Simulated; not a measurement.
The numbers below are computed, except where a source is named.
Task: Species: the astatine ion At+. Configuration: [Hg] 6p4 (the NIST ground configuration). Code: a radial shooting solver on a logarithmic mesh with Libxc functionals. Model: scalar-relativistic Kohn-Sham, PBEsol, spin-polarised, spherical densities, finite nucleus; open shells are filled with parallel spins first (spin-orbit coupling, left out, can overturn this in heavy ions); Fermi nuclear charge, rms radius 5.5391 fm. Some entries of the table are withheld. Estimate them.

| orbital | occ. | eigenvalue (hartree) | r(max) (bohr) |
|---|---|---|---|
| 1s up | 1 | -3521.835 | 0.009306 |
| 1s down | 1 | -3521.833 | 0.009306 |
| 2s up | 1 | -638.8251 | 0.05435 |
| 2s down | 1 | -638.8245 | 0.05435 |
| 2p up | 3 | -543.6904 | 0.04556 |
| 2p down | 3 | -543.6893 | 0.04556 |
| 3s up | 1 | -156.1148 | 0.1533 |
| 3s down | 1 | -156.1139 | 0.1533 |
| 3p up | 3 | -129.1101 | 0.1542 |
| 3p down | 3 | -129.1091 | 0.1542 |
| 3d up | 5 | -102.7473 | 0.1257 |
| 3d down | 5 | -102.7464 | 0.1257 |
| 4s up | 1 | -37.00484 | 0.3435 |
| 4s down | 1 | -37.00338 | 0.3435 |
| 4p up | 3 | -28.15593 | 0.3637 |
| 4p down | 3 | -28.15437 | 0.3637 |
| 4d up | 5 | -18.28352 | 0.3685 |
| 4d down | 5 | -18.28177 | 0.3685 |
| 4f up | 7 | -7.48036 | 0.3274 |
| 4f down | 7 | -7.47841 | 0.3274 |
| 5s up | 1 | -7.17878 | 0.7359 |
| 5s down | 1 | -7.17473 | 0.7359 |
| 5p up | 3 | (1) | 0.8194 |
| 5p down | 3 | (2) | 0.8195 |
| 5d up | 5 | -1.78739 | 0.9652 |
| 5d down | 5 | -1.77813 | 0.9647 |
| 6s up | 1 | -1.04411 | (3) |
| 6s down | 1 | -1.00100 | (4) |
| 6p up | 3 | -0.55425 | 2.125 |
| 6p down | 1 | -0.50437 | 2.113 |

Result: 
(1) 5p up eigenvalue (hartree): -4.62275
(2) 5p down eigenvalue (hartree): -4.61865
(3) 6s up r(max) (bohr): 1.710
(4) 6s down r(max) (bohr): 1.696

Run time: the calculation behind this needed 0.32 s on one thread (processor not recorded).
